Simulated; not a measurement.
Reactions of CH7BrO2Si2, SMILES `CO[Si](O)([SiH3])Br`.

Calculated with an electronic-structure code (gas phase, PBE0-D4/def2-TZVP geometries, no zero-point term in ΔE). CCSD(T)/CBS adds triple-zeta CCSD(T) − MP2 to the extrapolated MP2 energy (def2 sets, frozen cores). This one scheme is used for every species. Functionals use def2-TZVPP. def2 core potentials past Kr. For Br, Ge, W outer-core shells are correlated without core-valence functions, which leaves a few kJ/mol of doubt a bond. Scalar relativity is left out up to krypton. One conformer a species, not always the lowest.

| reaction | B2PLYP (kJ/mol) | PBE0-D4 (kJ/mol) |
| --- | --- | --- |
| `CO[Si](O)([SiH3])Br` + `OC(O)O` → `OC(O)O[SiH3]` + `CO[SiH](O)Br` | -94 | -70 |
| `CO[Si](O)([SiH3])Br` + `CC(C)=CF` → `CO[Si](C)(O)Br` + `C/C([SiH3])=C\F` | -52 | -43 |
| `CO[Si](O)([SiH3])Br` + `OCS[SiH3]` → `[SiH3]OCS[SiH3]` + `CO[SiH](O)Br` | -91 | -67 |
| `CO[Si](O)([SiH3])Br` + `NB[SiH2]Cl` → `NB[SiH2][SiH3]` + `CO[Si](O)(Cl)Br` | -15 | -19 |
| `CO[Si](O)([SiH3])Br` + `[OH][Ge][F]` → `CO[SiH](O)Br` + `[F][Ge][O][SiH3]` | -105 | -80 |
| `CO[Si](O)([SiH3])Br` + `[OH][W]([F])(=[S])=[S]` → `O[Si](O)([SiH3])Br` + `C[O][W]([F])(=[S])=[S]` | -18 | -15 |
| `CO[Si](O)([SiH3])Br` → `CO[Si]O` + `[SiH3]Br` | 131 | 163 |
| `CO[Si](O)([SiH3])Br` + `Cl[Si]Br` → `O[Si]([SiH3])(Cl)Br` + `CO[Si]Br` | -16 | -15 |
| `CO[Si](O)([SiH3])Br` → `CO[SiH](Br)O[SiH3]` | -111 | -88 |
| `CO[Si](O)([SiH3])Br` + HCl → `CO[Si](O)(Cl)Br` + SiH₄ | -108 | -96 |

Task: Give the CCSD(T)/CBS values in the same order. (Estimate.)

Result: the program gave: -88, -52, -85, -17, -99, -14, 148, -15, -107, -105 kJ/mol.

Largest T1 diagnostic: 0.022, for `[OH][W]([F])(=[S])=[S]`.

Wall-clock times of runs on species here (2 to 13 atoms): PBE0-D4/def2-TZVPP single point (25 runs), 0.2 to 13 s each on 2 to 8 threads, plus one NVIDIA H100 GPU for 4 of the runs; PBE0-D4/def2-TZVP vibrational analysis (16 runs), 1.5 s to 4.7 min each on 2 to 8 threads. They ran on various AMD EPYC, Arm Neoverse and Intel Xeon processors (where recorded). Some hosts and some GPUs were shared, and the program was a development build.
